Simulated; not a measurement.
Isolated molecules relaxed with PBE0-D4/def2-TZVP; ΔE leaves out vibrations. CBS: MP2 limit from def2 TZ/QZ plus the TZ coupled-cluster correction, frozen cores. Functionals use def2-TZVPP. Scalar relativity is left out up to krypton. One conformer a species, not always the lowest.

Reaction (redistribution): `[F][Zn][O][SiH3]` + `O[SiH2]O` → `[OH][Zn][O][SiH3]` + `O[SiH2]F`

`[F][Zn][O][SiH3]`:

```xyz
7

F     3.599    0.590   -0.778
Zn    1.905    0.230   -0.684
O     0.201   -0.153   -0.662
Si   -1.109   -0.163    0.303
H    -2.273   -0.662   -0.474
H    -0.905   -1.048    1.485
H    -1.419    1.205    0.809
```

`O[SiH2]O`:

Cartesian coordinates in Å:
```
O -0.525 1.290 -0.403
Si 0.248 0.054 0.351
O -0.011 -1.407 -0.354
H -0.246 1.515 -1.293
H 1.719 0.219 0.294
H -0.284 0.092 1.732
H -0.900 -1.763 -0.327
```

`[OH][Zn][O][SiH3]`:

Cartesian coordinates in Å:
```
O -0.379 3.192 -0.520
Zn -0.253 1.520 0.023
O -0.271 -0.113 0.663
Si 0.046 -1.658 0.281
H 0.410 3.546 -0.934
H -0.346 -2.534 1.416
H -0.705 -2.090 -0.934
H 1.498 -1.864 0.006
```

`O[SiH2]F`:

Cartesian coordinates in Å:
```
O 0.907 -0.888 -0.096
Si -0.271 0.196 0.207
F -1.528 -0.044 -0.748
H 1.411 -0.814 -0.908
H -0.699 -0.034 1.599
H 0.181 1.583 -0.055
```

(1) Is it downhill or uphill in electronic energy at CCSD(T)/CBS, and by how much? (Estimate.)

(2) What do these levels give: LDA (SPW92), PBE-D4, r2SCAN-D4, B97M-V, r2SCANh-D4, PBE-QIDH, PBE, PBE0, LC-ωPBE, HF/def2-SVP, SCS-MP2/def2-TZVPP, CCSD(T)/def2-TZVPP? (Estimate.)

(3) What do rigid-rotor, harmonic-oscillator terms from PBE0-D4/def2-TZVP frequencies (298.15 K, 1 bar) make of the CCSD(T)/CBS value? (Estimate.)

Largest T1 diagnostic among the species: 0.017.

Results:

(1) The calculation gave: Downhill: ΔE = -13.8 kJ/mol.

(2) The program gave: LDA (SPW92) -18.1, PBE-D4 -14.3, r2SCAN-D4 -15.0, B97M-V -13.2, r2SCANh-D4 -14.4, PBE-QIDH -13.9, PBE -14.7, PBE0 -13.1, LC-ωPBE -11.1, HF/def2-SVP 2.8, SCS-MP2/def2-TZVPP -17.3, CCSD(T)/def2-TZVPP -16.1 kJ/mol.

(3) Computed: ΔZPE = -1.7 kJ/mol, ΔH = -14.3 kJ/mol, ΔS = 22 J/(mol·K), ΔG = -21.0 kJ/mol. Modes under 50 cm⁻¹ make the entropy rough.

In def2-TZVPP, CCSD(T) changes the Hartree–Fock value by −9.6 kJ/mol (the triples alone add −1.3 kJ/mol) and MP2 by −12.6 kJ/mol. From BLYP to BHLYP (50 % exact exchange), in def2-TZVPP and without D4, ΔE moves by +3.6 kJ/mol.

Wall-clock times of runs on species here (6 to 8 atoms): CCSD(T)/def2-SVP single point (2 runs), 0.6 to 0.85 s each on 2 to 4 threads; LC-wPBE/def2-TZVPP single point (3 runs), 0.95 to 2.3 s each on 4 threads; r2SCAN-D4/def2-TZVPP single point (4 runs), 1.9 to 4.5 s each on 2 to 4 threads; r2SCANh-D4/def2-TZVPP single point (4 runs), 1.8 to 5 s each on 2 to 4 threads; CCSD(T)/def2-TZVPP single point (2 runs), 11 to 16 s each on 2 to 4 threads; PBE0-D4/def2-TZVP vibrational analysis (4 runs), 27 to 75 s each on 2 to 4 threads. They ran on Arm Neoverse V1 or Arm Neoverse V2 (where recorded). Some hosts were shared with other jobs. The program was a development build.
